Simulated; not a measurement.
Program: an electronic-structure code.

The input (input.yaml):

```yaml
crystal:
  periodic: [false, false, false]
  atoms:
    - { symbol: Al, position_ang: [-0.025352, 0.008041, 0.061277] }
    - { symbol: "N", position_ang: [-0.010117, -0.001695, 1.811574] }
    - { symbol: H, position_ang: [-0.838612, -0.061356, 2.391403] }
    - { symbol: H, position_ang: [0.824362, 0.051772, 2.383676] }
    - { symbol: F, position_ang: [1.397227, 0.108643, -0.783062] }
    - { symbol: Cl, position_ang: [-1.815208, -0.105404, -1.004868] }
basis:
  gaussian: { orbitals: def2-SVP }
hamiltonian:
  xc: pbe0
  dispersion: d4
md:
  timestep: 0.5
  n_steps: 25
  ensemble: nve_milne
  temperature: 1500.0
  initial_velocities: maxwell_boltzmann
  seed: 992845
  masses: [{ species: H, mass: 2.014 }]
  dt: 0.5
```

Run as:

```bash
$ dft run input.yaml --threads 1 --pin off --max-ram 2048MiB --backend cpu --events-out ev --progress --plain --runs-dir out
```

Task: Does this input run?

Result: The input was rejected before any iteration.

```
Error: YAML parse error: error: line 23 column 3: unknown field `dt`, expected one of timestep, n_steps, ensemble, temperature, temperature_schedule, friction, pressure, stress_2d, fix_cell, beads, quantum_up_to, nose_hoover, initial_velocities, initial_site_velocities, seed, constraints, density_extrapolation, masses
  --> <input>:23:3
   |
21 |   seed: 992845
22 |   masses: [{ species: H, mass: 2.014 }]
23 |   dt: 0.5
   |   ^ unknown field `dt`, expected one of timestep, n_steps, ensemble, temperature, temperature_schedule, friction, pressure, stress_2d, fix_cell, beads, quantum_up_to, nose_hoover, initial_velocities, initial_site_velocities, seed, constraints, density_extrapolation, masses
```

The PBE0-D4/def2-SVP dynamics run behind this (6 atoms in its input) lasted 0.02 s of wall time on one thread of Arm Neoverse V1. The host was shared with other jobs. The program was a development build.
